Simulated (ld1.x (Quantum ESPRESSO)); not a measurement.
## LDA (PZ) RRKJ dataset for Er (Z = 68), scalar-relativistic all-electron reference.

Input for ld1.x (Quantum ESPRESSO) 7.5:

```
&input
   title='Er', zed=68., rel=1, dft='PZ', iswitch=3,
   config='[Xe] 4f12 5d0 6s0 6p0',
   nld=4, rlderiv=2.50, eminld=-15.0, emaxld=5.0, deld=0.04
 /
 &inputp
   pseudotype=2, tm=.false., lloc=0,
   nlcc=.true., rcore=0.25,
   file_pseudopw='Er.UPF', file_wfcaegen='ae.wfc', file_wfcncgen='nc.wfc', file_beta='beta', file_chi='chi'
 /
4
5P  2  1   6.00   0.00  2.30  2.30  0.0
4D  3  2  10.00   0.00  0.55  0.55  0.0
4F  4  3  12.00   0.00  0.90  0.90  0.0
5S  1  0   2.00   0.00  2.05  2.05  0.0
 &test
   configts(1)='4d10 4f12 5s2 5p6 5d0 6s0 6p0'
 /
```

Command:

```bash
ld1.x < Er.in > Er.out
```

The program printed (shortened: banner, matrices, multipoles, cross overlaps and the repeated all-electron block are left out):

```
Program LD1 v.7.5
     --------------------------- All-electron run ----------------------------

     Er
     scalar relativistic calculation

     atomic number is 68.00
     dft =PZ   lsd =0 sic =0 latt =0  beta=0.20 tr2=1.0E-14
     Exchange-correlation= PZ
                           (   1   1   0   0   0   0   0)
     mesh =1267 r(mesh) = 100.03222 a.u. xmin = -7.00 dx = 0.01250
     1 Ry =  13.60569312 eV, c = 137.03599908

     n l     nl                  e(Ry)          e(Ha)          e(eV)
     1 0     1S 1( 2.00)     -4214.4089     -2107.2045    -57339.9544
     2 0     2S 1( 2.00)      -708.9648      -354.4824     -9645.9571
     2 1     2P 1( 6.00)      -627.4133      -313.7067     -8536.3931
     3 0     3S 1( 2.00)      -159.6246       -79.8123     -2171.8030
     3 1     3P 1( 6.00)      -134.8205       -67.4103     -1834.3270
     4 0     4S 1( 2.00)       -32.2889       -16.1444      -439.3123
     4 1     4P 1( 6.00)       -24.1282       -12.0641      -328.2813
     3 2     3D 1(10.00)      -103.7188       -51.8594     -1411.1667
     5 0     5S 1( 2.00)        -4.8944        -2.4472       -66.5912
     5 1     5P 1( 6.00)        -3.0147        -1.5074       -41.0177
     4 2     4D 1(10.00)       -13.1982        -6.5991      -179.5710
     4 3     4F 1(12.00)        -1.3048        -0.6524       -17.7526
     5 2     5D 1( 0.00)        -1.0043        -0.5021       -13.6639
     6 0     6S 1( 0.00)        -1.0944        -0.5472       -14.8899
     6 1     6P 1( 0.00)        -0.7455        -0.3728       -10.1431

     final scf error:  4.1E-15 reached in  24 iterations

     Etot =  -26154.845200 Ry,  -13077.422600 Ha, -355854.797474 eV

     Ekin =   28353.132202 Ry,   14176.566101 Ha,  385764.015819 eV
     Encl =  -64139.304874 Ry,  -32069.652437 Ha, -872659.699242 eV
     Eh   =   10169.437619 Ry,    5084.718809 Ha,  138362.247472 eV
     Exc  =    -538.110147 Ry,    -269.055073 Ha,   -7321.361523 eV

     normalization and overlap integrals

     s(1S/1S) =  1.000000  <r> =   0.0204  <r2> =    0.0006  r(max) =   0.0128
     s(2S/2S) =  1.000000  <r> =   0.0865  <r2> =    0.0088  r(max) =   0.0728
     s(2P/2P) =  1.000000  <r> =   0.0767  <r2> =    0.0072  r(max) =   0.0596
     s(3S/3S) =  1.000000  <r> =   0.2256  <r2> =    0.0581  r(max) =   0.2081
     s(3P/3P) =  1.000000  <r> =   0.2247  <r2> =    0.0585  r(max) =   0.2030
     s(4S/4S) =  1.000000  <r> =   0.5084  <r2> =    0.2920  r(max) =   0.4750
     s(4P/4P) =  1.000000  <r> =   0.5394  <r2> =    0.3313  r(max) =   0.4931
     s(3D/3D) =  1.000000  <r> =   0.2039  <r2> =    0.0488  r(max) =   0.1662
     s(5S/5S) =  1.000000  <r> =   1.2513  <r2> =    1.7646  r(max) =   1.1113
     s(5P/5P) =  1.000000  <r> =   1.4860  <r2> =    2.5133  r(max) =   1.2751
     s(4D/4D) =  1.000000  <r> =   0.5842  <r2> =    0.3965  r(max) =   0.5120
     s(4F/4F) =  1.000000  <r> =   0.8192  <r2> =    0.9151  r(max) =   0.5056
     s(5D/5D) =  1.000000  <r> =   2.4069  <r2> =    6.8053  r(max) =   1.9022
     s(6S/6S) =  1.000000  <r> =   3.2585  <r2> =   11.8896  r(max) =   2.9095
     s(6P/6P) =  1.000000  <r> =   4.0798  <r2> =   18.7121  r(max) =   3.6437

     ------------------------ End of All-electron run ------------------------

     --------------------- Generating NC pseudopotential ---------------------

      Generating local pot.: lloc=0, matching radius rcloc =   2.0500

      Computing core charge for nlcc:

       r > 0.25 : true rho core
       r < 0.25 : rho core = a sin(br)/r    a= 455.54  b=   9.93

      Integrated core pseudo-charge :  24.56

      Wfc   5P  rcut= 2.294  Estimated cut-off energy=       34.91 Ry
      This function has    0 nodes for 0 < r <    2.294

      Wfc   4D  rcut= 0.552  Estimated cut-off energy=      758.61 Ry
      This function has    0 nodes for 0 < r <    0.552

      Wfc   4F  rcut= 0.910  Estimated cut-off energy=      356.75 Ry
      This function has    0 nodes for 0 < r <    0.910

     ------------------- End of pseudopotential generation -------------------

     Computing logarithmic derivative in   2.48870
     Message from routine compute phi:
     negative determinant

      ld=  -0.730985 f2ae -1.803589 faenor  0.608431
     Computing logarithmic derivative in   2.48870
     Computing the partial wave expansion
       no projector for channel:   0
     R is outside the sphere for l=    1 j= 0.00
     R is outside the sphere for l=    2 j= 0.00
     R is outside the sphere for l=    3 j= 0.00

     ---------------------- Testing the pseudopotential ----------------------

     Er
     scalar relativistic calculation

     atomic number is 68.00   valence charge is 32.00
     dft =PZ   lsd =0 sic =0 latt =0  beta=0.20 tr2=1.0E-14
     mesh =1267 r(mesh) = 100.03222 xmin = -7.00 dx = 0.01250

     n l     nl             e AE (Ry)        e PS (Ry)    De AE-PS (Ry)
     3 2     4D   1(10.00)      -13.19822      -13.19822       -0.00000
     4 3     4F   1(12.00)       -1.30479       -1.30479        0.00000
     1 0     5S   1( 2.00)       -4.89437       -4.89437       -0.00000
     2 1     5P   1( 6.00)       -3.01475       -3.01475       -0.00000
     4 2     5D   1( 0.00)       -1.00428       -0.95400       -0.05027  !
     2 0     6S   1( 0.00)       -1.09439       -1.22787        0.13348  !
     3 1     6P   1( 0.00)       -0.74551       -0.74369       -0.00182

     eps = 8.5E-16  iter =  6

     Etot =  -26154.845200 Ry,  -13077.422600 Ha, -355854.797474 eV
     Etotps = -1248.941191 Ry,    -624.470596 Ha,  -16992.710574 eV

     Ekin =     793.212075 Ry,     396.606038 Ha,   10792.200077 eV
     Encl =   -1946.709497 Ry,    -973.354748 Ha,  -26486.332013 eV
     Ehrt =     936.705956 Ry,     468.352978 Ha,   12744.533778 eV
     Ecxc =    -246.336937 Ry,    -123.168469 Ha,   -3351.584775 eV
     (Ecc =    -152.199466 Ry,     -76.099733 Ha,   -2070.779234 eV)
     Epseu=    -785.812788 Ry,    -392.906394 Ha,  -10691.527641 eV

     ---------------------- End of pseudopotential test ----------------------
```

Generation and configuration tests took about 2.8 s on one core of a shared server CPU.
